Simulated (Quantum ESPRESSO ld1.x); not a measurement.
The aim is neutral uranium in [Rn] 5f3 6d1 7s2. This ld1.x (Quantum ESPRESSO 7.5) run was made with `OMP_NUM_THREADS=1 ld1.x < ld1.in > ld1.out`. Can the result be used? Name any fault.

```
 &input
    zed=92.0,
    iswitch=1,
    rel=1,
    lsd=1,
    dft='PW',
    config='[Rn] 5f3 6d1 7s2 7d-1',
    prefix='ld1',
    max_out_wfc=37,
    file_charge='ld1.rho',
 /
```

Output (excerpt):

```
     Program LD1 v.7.5 starts

     --------------------------- All-electron run ----------------------------

     scalar relativistic calculation

     atomic number is 92.00
     dft =PW   lsd =1 sic =0 latt =0  beta=0.20 tr2=1.0E-14
     Exchange-correlation= PW
                           (   1   4   0   0   0   0   0)
     mesh =2141 r(mesh) =  99.30654 a.u. xmin = -8.00 dx = 0.00800
     1 Ry =  13.60569312 eV, c = 137.03599908

     n l     nl                  e(Ry)          e(Ha)          e(eV)
     1 0     1S 1( 1.00)     -8527.6371     -4263.8185   -116024.4133
     2 0     2S 1( 1.00)     -1594.5258      -797.2629    -21694.6284
     2 1     2P 1( 3.00)     -1324.3179      -662.1590    -18018.2631
     3 0     3S 1( 1.00)      -402.5579      -201.2789     -5477.0786
     3 1     3P 1( 3.00)      -327.6012      -163.8006     -4457.2412
     4 0     4S 1( 1.00)      -102.5116       -51.2558     -1394.7411
     4 1     4P 1( 3.00)       -78.0358       -39.0179     -1061.7306
     3 2     3D 1( 5.00)      -262.7072      -131.3536     -3574.3129
     5 0     5S 1( 1.00)       -22.8281       -11.4141      -310.5923
     5 1     5P 1( 3.00)       -15.2511        -7.6256      -207.5018
     4 2     4D 1( 5.00)       -53.4694       -26.7347      -727.4885
     6 0     6S 1( 1.00)        -3.5801        -1.7901       -48.7098
     5 2     5D 1( 5.00)        -7.3114        -3.6557       -99.4772
     4 3     4F 1( 7.00)       -27.4128       -13.7064      -372.9706
     6 1     6P 1( 3.00)        -1.7580        -0.8790       -23.9185
     5 3     5F 1( 3.00)        -0.2990        -0.1495        -4.0680
     6 2     6D 1( 1.00)        -0.2051        -0.1026        -2.7908
     7 0     7S 1( 1.00)        -0.3391        -0.1695        -4.6133
     1 0     1S 2( 1.00)     -8527.6372     -4263.8186   -116024.4147
     2 0     2S 2( 1.00)     -1594.5241      -797.2620    -21694.6053
     2 1     2P 2( 3.00)     -1324.3164      -662.1582    -18018.2430
     3 0     3S 2( 1.00)      -402.5394      -201.2697     -5476.8274
     3 1     3P 2( 3.00)      -327.5822      -163.7911     -4456.9824
     4 0     4S 2( 1.00)      -102.4971       -51.2485     -1394.5440
     4 1     4P 2( 3.00)       -78.0224       -39.0112     -1061.5484
     3 2     3D 2( 5.00)      -262.6916      -131.3458     -3574.1017
     5 0     5S 2( 1.00)       -22.7616       -11.3808      -309.6874
     5 1     5P 2( 3.00)       -15.1657        -7.5829      -206.3400
     4 2     4D 2( 5.00)       -53.4548       -26.7274      -727.2894
     6 0     6S 2( 1.00)        -3.4565        -1.7282       -47.0280
     5 2     5D 2( 5.00)        -7.2054        -3.6027       -98.0350
     4 3     4F 2( 7.00)       -27.3925       -13.6963      -372.6940
     6 1     6P 2( 3.00)        -1.6493        -0.8247       -22.4399
     5 3     5F 2( 0.00)        -0.1823        -0.0911        -2.4798
     6 2     6D 2( 0.00)        -0.1438        -0.0719        -1.9569
     7 0     7S 2( 1.00)        -0.2979        -0.1490        -4.0536

     final scf error:  1.1E-15 reached in  25 iterations

     Etot =  -55930.308010 Ry,  -27965.154005 Ha, -760970.607062 eV
     Total magnetization:    4.00 Bohr mag.

     Ekin =   65848.636727 Ry,   32924.318364 Ha,  895916.343880 eV
     Encl = -141685.935218 Ry,  -70842.967609 Ha,-1927735.354423 eV
     Eh   =   20823.144110 Ry,   10411.572055 Ha,  283313.308616 eV
     Exc  =    -916.153629 Ry,    -458.076815 Ha,  -12464.905136 eV
```

Answer. Yes, it can be used (harmless). The line at issue: config='[Rn] 5f3 6d1 7s2 7d-1'. A negative occupation marks a state as unused; the result equals that of the sound run.

Cost: of two timed runs behind this, the shorter took 1.1 s of wall time and the longer 1.3 s, on one thread (processor not recorded).
